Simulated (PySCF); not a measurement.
# NMR parameters of Mo(NH)2(OH)2

Mo(NH)2(OH)2, H4MoN2O2, point group C2.

Geometry:
```tsv
atom	x (Å)	y (Å)	z (Å)
Mo1	-0.103	-0.030	-0.072
N2	-0.130	0.559	1.546
H3	0.262	0.888	2.425
N4	1.517	-0.192	-0.636
H5	2.530	-0.135	-0.569
O6	-0.978	1.210	-1.196
H7	-1.575	1.868	-0.823
O8	-0.940	-1.723	-0.074
H9	-0.583	-2.445	-0.602
```

GIAO calculations in PySCF on the PBE0-D3(BJ)/def2-SVP structure: isolated species, scalar relativity only through the core potential, equivalent atoms averaged; basis pcSseg-1 (def2-TZVP on Mo).

Task: Give the isotropic shieldings (ppm) with KT2, PBE0.

Result: 
```json
{"atoms": "O6/O8", "environment": "oxygen bonded to Mo, H", "KT2": "114.3", "PBE0": "127.3"}
{"atoms": "N2/N4", "environment": "nitrogen bonded to Mo, H", "KT2": "-109.0", "PBE0": "-145.3"}
{"atoms": "H3/H5", "environment": "hydrogen on a nitrogen bonded to Mo", "KT2": "22.56", "PBE0": "22.45"}
{"atoms": "H7/H9", "environment": "hydrogen on an oxygen bonded to Mo", "KT2": "24.49", "PBE0": "24.83"}
{"atoms": "HOMO–LUMO gap (eV)", "environment": "–", "KT2": "4.35", "PBE0": "6.55"}
```

Task: And the chemical shifts, against references computed in the same way?

Result: 
```
atoms  nucleus, reference    KT2   PBE0
O6/O8            ¹⁷O, H2O  216.4  207.3
N2/N4            ¹⁵N, NH3  373.4  410.9
H3/H5             ¹H, TMS   8.62   8.82
H7/H9             ¹H, TMS   6.69   6.44
```

Task: Which part of the shielding of O6/O8 depends on the functional?

Result: Diamagnetic: KT2 390, PBE0 391 ppm; paramagnetic: KT2 -276, PBE0 -264 ppm. The diamagnetic part, set mainly by inner electrons, hardly moves; the paramagnetic part goes with low-lying magnetically allowed excitations and carries the spread.

Mo is described by an effective core potential, so it has no shielding of its own here; spin–orbit effects on the atoms bonded to it, which can be large, are absent, and the values of these neighbours are rough. Experimental scales use liquid or dissolved standards, which lie at an offset from isolated NH3 (liquid NH3: subtract about 20 ppm) and H2O (liquid H2O: subtract about 36 ppm). Unscaled 15N shifts of sp2 nitrogen come out 20 to 40 ppm too high even then.

Wall times with 9 atoms in the input: PBE0/pcSseg-1 Mo:def2-TZVP NMR shielding, 10 s; KT2/pcSseg-1 Mo:def2-TZVP NMR shielding, 16 s. They ran on one thread (processor not recorded). The times give a sense of scale, and aren't a controlled comparison.
